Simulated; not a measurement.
Species: N II. Configuration: [He] 2s2 2p2. Calculated with a radial shooting solver on a logarithmic mesh with Libxc functionals: scalar-relativistic Kohn-Sham, revPBE, spin-unpolarised, spherical densities, finite nucleus; Fermi nuclear charge, rms radius 2.5582 fm.

X-ray form factor f0, the Fourier transform of the density (f0(0) = 6):

sin(theta)/lambda (1/angstrom)  f0 (electrons)
0.05                                     5.856
0.1                                      5.461
0.15                                     4.902
0.2                                      4.283
0.25                                     3.687
0.3                                      3.165
0.4                                      2.397
0.5                                      1.948
0.6                                      1.698
0.8                                      1.443
1                                        1.266
1.25                                     1.050
1.5                                      0.846
2                                        0.528

The calculation behind this took 0.04 s of wall time on one thread of Arm Neoverse V2. The host was shared with other jobs.
